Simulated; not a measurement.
Reactions of CH$_{6}$BGaO (`[BH2][GaH][O]C`).

Calculated with an electronic-structure code (gas phase, PBE0-D4/def2-TZVP geometries, no zero-point term in ΔE). CBS: MP2 limit from def2 TZ/QZ plus the TZ coupled-cluster correction, frozen cores. This one scheme is used for every species. DFT in def2-TZVPP. def2 core potentials past Kr. For Br, Ga, I, Se outer-core shells are correlated without core-valence functions, which leaves a few kJ/mol of doubt a bond. Scalar relativity is left out up to krypton. One conformer a species, not always the lowest. Close contacts that the SMILES don't draw, and that count in the energies: I···B 2.62 Å in `B[SiH](F)I`.

```csv
reaction,ωB97M-V (eV),B2PLYP (eV)
`[BH2][GaH][O]C` + `C[SiH](F)I` → `C[O][GaH][CH3]` + `B[SiH](F)I`,0.18,0.18
`[BH2][GaH][O]C` + `C=N[SiH](C)O` → `B[SiH](C)N=C` + `C[O][GaH][OH]`,0.64,0.58
`[BH2][GaH][O]C` + `CC(=N)O` → `COC(C)=N` + `[BH2][GaH][OH]`,-0.11,-0.10
`[BH2][GaH][O]C` + `C[SiH2]F` → `[BH2][GaH][CH2][SiH2]F` + CH₃OH,0.60,0.76
`[BH2][GaH][O]C` → `BC[O][GaH2]`,-0.21,-0.15
`[BH2][GaH][O]C` + H₂Se → `C[O][GaH][SeH]` + BH₃,-1.20,-1.23
`[BH2][GaH][O]C` + H₂S → `C[O][GaH][SH]` + BH₃,-1.08,-1.10
`[BH2][GaH][O]C` + `C[SiH](O)Br` → `BO[SiH](C)Br` + `C[O][GaH2]`,-1.61,-1.62
`[BH2][GaH][O]C` + `C[SiH](C)Br` → `C[O][GaH][Br]` + `B[SiH](C)C`,-0.15,-0.20
`[BH2][GaH][O]C` + H₂ → `C[O][GaH2]` + BH₃,-0.32,-0.35
```

Problem. Give the CCSD(T)/CBS values in the same order. (An estimate is asked.)

Solution. Computed: 0.16, 0.59, -0.13, 0.63, -0.11, -1.21, -1.08, -1.54, -0.15, -0.26 eV.

Largest T1 diagnostic: 0.015, for `BC[O][GaH2]`.

Wall times of runs on species here (2 to 13 atoms): PBE0-D4/def2-TZVPP single point (26 runs), 0.05 to 7 s each on 2 to 4 threads; PBE0-D4/def2-TZVP vibrational analysis (21 runs), 0.15 s to 2.7 min each on 2 to 4 threads, plus one NVIDIA H100 GPU for one of the runs. They ran on various AMD EPYC, Arm Neoverse and Intel Xeon processors (where recorded). Some hosts and some GPUs were shared with other jobs. The program was a development build.
